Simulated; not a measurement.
A set of 12 reactions (ligand exchange), with CCSD(T)/CBS values in kJ/mol:

```json
{"reaction": "`C/C([SiH3])=C\\N` + `OB(O)[SiH3]` → `OB([SiH3])O[SiH3]` + `C/C=C/N`", "ΔE": "-88.1"}
{"reaction": "`[F][GeH]([F])[Cl]` + CH₃SH → `C[S][GeH]([F])[F]` + HCl", "ΔE": "20.2"}
{"reaction": "`CS[CH](O)[InH2]` + `OBF` → `FB[O][InH2]` + `CSCO`", "ΔE": "-91.7"}
{"reaction": "`O[SiH2][SiH2]O[SiH3]` + `[OH][Cd][OH]` → `[OH][Cd][O][SiH3]` + `O[SiH2][SiH2]O`", "ΔE": "-3.5"}
{"reaction": "`N[SiH2]P` + CH₃SH → `CSP` + `N[SiH3]`", "ΔE": "10.5"}
{"reaction": "`FC[SiH2]S` + `C=N` → `C=N[SiH2]S` + `CF`", "ΔE": "-58.7"}
{"reaction": "`C[Si](O)([AlH2])S` + HCl → `C[Si](O)(S)Cl` + `[AlH3]`", "ΔE": "-106.7"}
{"reaction": "`C[SiH](O)I` + `C[Si](O)(O)O` → `C[SiH](O)O[Si](C)(O)O` + HI", "ΔE": "-32.3"}
{"reaction": "`C=N[SiH2]O[SiH3]` + `B1CN1` → `C=N[SiH2]N1BC1` + `O[SiH3]`", "ΔE": "40.1"}
{"reaction": "`OCB[SiH3]` + `NC[SiH2]S` → `NC[SiH2]S[SiH3]` + `BCO`", "ΔE": "-80.8"}
{"reaction": "`O[SiH2][Ga]1[CH2][S]1` + `CC(O)=S` → `CC(=S)O[SiH2]O` + `[CH2]1[S][GaH]1`", "ΔE": "-48.1"}
{"reaction": "`CC1=C[SiH]1[AlH2]` + H–F → `CC1=C[SiH]1F` + `[AlH3]`", "ΔE": "-125.2"}
```

Isolated molecules relaxed with PBE0-D4/def2-TZVP; ΔE leaves out vibrations. CBS: MP2 limit from def2 TZ/QZ plus the TZ coupled-cluster correction, frozen cores. This one scheme is used for every species. Double bonds are as drawn, so ΔE can hold a change between cis and trans. DFT in def2-TZVPP. B3LYP here is the variant with VWN-RPA as its local correlation; programs differ in this. Elements past krypton have def2 core potentials. For Cd, Ga, Ge, I, In outer-core shells are correlated without core-valence functions, which leaves a few kJ/mol of doubt a bond. Scalar relativity is left out up to krypton. Each species was taken in one conformer, which may not be the lowest. Close contacts that the SMILES don't draw, and that count in the energies: In···S 2.82 Å in `CS[CH](O)[InH2]`; S···Al 2.50 Å in `C[Si](O)([AlH2])S`; O···B 1.68 Å in `BCO`.

Problem. Give the mean, mean absolute and largest difference (level minus CCSD(T)/CBS, kJ/mol) for: PBE-D4, r2SCAN-D4, B3LYP-D4, ωB97X-V, ωB97M-V, PBE, PBE0, B3LYP, HF/def2-TZVPP, MP2/def2-TZVPP, SCS-MP2/def2-TZVPP, SCS-MP2/def2-QZVPP, HF/CBS(def2), MP2/CBS(def2). (An estimate is asked.)

Solution. The program gave:
```
             level   mean  mean absolute  largest
            PBE-D4    9.3           10.4     27.4
         r2SCAN-D4    1.5            2.6      9.6
          B3LYP-D4   -0.4            2.8     -7.6
           ωB97X-V   -1.5            4.0    -11.4
           ωB97M-V   -2.2            4.0    -14.3
               PBE    9.7           10.1     26.7
              PBE0    6.2            6.9     15.8
             B3LYP    0.2            5.3     15.8
     HF/def2-TZVPP  -10.5           20.7    -41.7
    MP2/def2-TZVPP   -3.4            4.8    -15.4
SCS-MP2/def2-TZVPP   -5.2            6.1    -11.3
SCS-MP2/def2-QZVPP   -4.9            5.7    -12.1
      HF/CBS(def2)  -11.1           21.9    -44.4
     MP2/CBS(def2)   -2.5            5.3    -15.2
```

The largest T1 diagnostic in the set is 0.017, for `[OH][Cd][OH]` (customary mark 0.02).

CCSD(T)/CBS is a level of theory with its own doubt, and the functionals carry their triple-zeta basis error, so these figures describe this set and don't rank the functionals.

Wall times of runs on species here (2 to 18 atoms): PBE-D4/def2-TZVPP single point (45 runs), 0.2 to 4.6 s each on 2 to 4 threads, plus one NVIDIA H100 GPU for 4 of the runs; B3LYP-D4/def2-TZVPP single point (45 runs), 0.25 to 9 s each on 2 to 4 threads, plus one NVIDIA H100 GPU for 4 of the runs; B97M-V/def2-TZVPP single point (36 runs), 0.45 to 19 s each on 2 to 4 threads, plus one NVIDIA H100 GPU for one of the runs; CCSD(T)/def2-QZVPP single point (10 runs), 0.75 s to 8.6 min each on 2 to 4 threads; PBE0-D4/def2-TZVP relaxation (45 runs), 0.65 s to 3.7 min each on 2 to 4 threads, plus one NVIDIA H100 GPU for 4 of the runs; PBE0-D4/def2-TZVP vibrational analysis (35 runs), 1.2 s to 4 min each on 2 to 4 threads. They ran on various AMD EPYC, Arm Neoverse and Intel Xeon processors (where recorded). Some hosts and some GPUs were shared, and the program was a development build.
